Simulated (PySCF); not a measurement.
1,3-dioxetane-2-carbaldehyde (C3H4O3), SMILES C1(OCO1)C=O.

Geometry: r2SCAN-D4/def2-SVP. The values are those of a single conformer.

Calculation: M06-2X/def2-TZVP in PySCF.

Symmetry labels are those of the subgroup Cs that the program uses (full group Cs).

### Question
List the valence orbital energies around the gap with their symmetry. (The exact figures need the calculation; the answer reports its results.)

### Answer

```json
[
 {"orbital": "HOMO−7", "symmetry": "A'", "energy (eV)": "-15.20"},
 {"orbital": "HOMO−6", "symmetry": "A'", "energy (eV)": "-14.43"},
 {"orbital": "HOMO−5", "symmetry": "A'", "energy (eV)": "-13.29"},
 {"orbital": "HOMO−4", "symmetry": "A\"", "energy (eV)": "-13.24"},
 {"orbital": "HOMO−3", "symmetry": "A\"", "energy (eV)": "-11.72"},
 {"orbital": "HOMO−2", "symmetry": "A\"", "energy (eV)": "-11.60"},
 {"orbital": "HOMO−1", "symmetry": "A'", "energy (eV)": "-10.52"},
 {"orbital": "HOMO", "symmetry": "A'", "energy (eV)": "-9.01"},
 {"orbital": "LUMO", "symmetry": "A\"", "energy (eV)": "-0.60"},
 {"orbital": "LUMO+1", "symmetry": "A'", "energy (eV)": "2.01"},
 {"orbital": "LUMO+2", "symmetry": "A\"", "energy (eV)": "2.35"},
 {"orbital": "LUMO+3", "symmetry": "A'", "energy (eV)": "2.60"}
]
```
